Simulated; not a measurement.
1,2-elimination

Start structure (CH4AlClO, singlet), relaxed at PBE0-D4/def2-TZVP:

| atom | x (Å) | y (Å) | z (Å) |
| --- | --- | --- | --- |
| Al1 | -0.5030 | 0.6371 | -0.0723 |
| C2 | 0.8390 | -0.6155 | 0.5430 |
| O3 | -1.4327 | 0.4638 | -1.4728 |
| H4 | -1.3603 | -0.2806 | -2.0671 |
| Cl5 | -0.8954 | 2.3770 | 1.0252 |
| H6 | 0.6095 | -0.9562 | 1.5567 |
| H7 | 1.8193 | -0.1319 | 0.5882 |
| H8 | 0.9235 | -1.4937 | -0.1008 |

The step: CH₄AlClO ([CH3][Al]([OH])[Cl]) → AlClO + CH₄; bonds formed: C2–H4; bonds broken: Al1–C2, O3–H4. Computed with an electronic-structure code (basis: def2-TZVPP and def2-QZVPP); correlated methods freeze the cores. Extrapolation: Hartree–Fock as exp(−7.88 √X), correlation as X^−2.97. Energies below are by CCSD(T) at an estimated basis limit (MP2 extrapolated from triple and quadruple zeta, plus CCSD(T) − MP2 in triple zeta).

Problem. What are the electronic barrier and the energy of the step, from the start structure to the end structure? (Judge from chemistry; the value comes from the calculation.)

Solution. Computed: Barrier 70.46 kcal/mol; step energy 58.21 kcal/mol (uphill); reverse barrier, their difference, 12.25 kcal/mol. Barrier and step energy count from the start structure, the reverse barrier from the end structure.

The saddle point: One imaginary mode of 1016i cm⁻¹.
```tsv
pair	start (Å)	saddle (Å)	end (Å)
C2–H4	3.43	1.29	1.10
Al1–C2	1.94	2.16	2.76
O3–H4	0.96	1.52	2.48
```

Zero-point energy (harmonic, PBE0-D4): ZPE is 31.93 kcal/mol at the start and 29.75 kcal/mol at the saddle, so the barrier goes from 70.46 to 68.28 kcal/mol.

No T1 diagnostic of these runs exceeds 0.022.

Labels in which every atom is bracketed show which atoms are joined, not bond orders.

For scale, one of the runs: CCSD(T)/def2-TZVPP, 202 basis functions, launched by `dft run in.yaml --threads 4 --pin off --events-out ev --progress --plain --max-ram 9574MiB`. Time: 48 s of wall clock on 4 CPU threads of an Arm Neoverse V1; the host was shared. Peak host memory: 2.4 GiB.
